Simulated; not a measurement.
The numbers below are computed, except where a source is named.
The astatine ion At+, configuration [Xe] 4f13 5d10 6s2 6p5 (not the ground configuration).

Level of theory: Dirac Kohn-Sham, PBE, spin-unpolarised, spherical densities, finite nucleus; open shells are shared between the two j in proportion to 2j + 1; Fermi nuclear charge, rms radius 5.5391 fm (a radial shooting solver on a logarithmic mesh with Libxc functionals).

Energy parts (eV):
| part | energy |
|---|---|
| total | -623463.49 |
| kinetic | 735117.14 |
| electron-nucleus | -1583300.54 |
| Hartree | 235984.34 |
| exchange-correlation | -11264.43 |

Orbitals (lengths in bohr, moments of r in powers of bohr; r(max) is where P^2 peaks):
orbital     occ.  eigenvalue (eV)    r(max)
1s1/2          2        -95703.10  0.009301
2s1/2          2        -17362.84   0.05456
2p1/2          2        -16707.06   0.03965
2p3/2          4        -14107.73   0.04771
3s1/2          2        -4263.557    0.1536
3p1/2          2        -3964.538    0.1428
3p3/2          4        -3378.563    0.1590
3d3/2          4        -2888.512    0.1231
3d5/2          6        -2765.321    0.1275
4s1/2          2        -1027.629    0.3436
4p1/2          2        -896.0169    0.3404
4p3/2          4        -748.5081    0.3726
4d3/2          4        -534.4031    0.3622
4d5/2          6        -506.7561    0.3718
4f5/2    5.57143        -228.1812    0.3233
4f7/2    7.42857        -221.5134    0.3276
5s1/2          2        -205.8034    0.7312
5p1/2          2        -158.0059    0.7597
5p3/2          4        -126.8771    0.8317
5d3/2          4         -57.8816    0.9290
5d5/2          6         -53.6069    0.9552
6s1/2          2         -30.1404     1.661
6p1/2    1.66667         -18.6436     1.880
6p3/2    3.33333         -14.8453     2.108

The highest occupied level is 6p3/2 at -14.845 eV. The electron density at the nucleus is 3.504e+06 e/bohr^3. Summed over all electrons, <r^2> = 65.67 bohr^2, which gives a Langevin (diamagnetic) susceptibility term of -52 x 10^-6 cm^3/mol. The density falls to 0.001 e/bohr^3 at r = 4.29 bohr.

Time and hardware: the run behind this took 0.15 s of wall time on one thread (processor not recorded).
